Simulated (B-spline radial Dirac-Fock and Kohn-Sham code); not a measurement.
The computed values come from an atomic code on a B-spline grid: Dirac-Fock energy differences between relaxed states, corrected for Breit and QED terms. Free neutral atoms.

Q: Order these X-ray lines by photon energy, lowest first.
A. Tm Lα1
B. Cm Mβ
C. Sb Lβ6
D. Xe Lβ1
E. Cd Lβ6
F. La Lη

A: E (3422.2 eV), B (3738.7 eV), C (3971.5 eV), D (4418.4 eV), F (4523.1 eV), A (7179.3 eV).
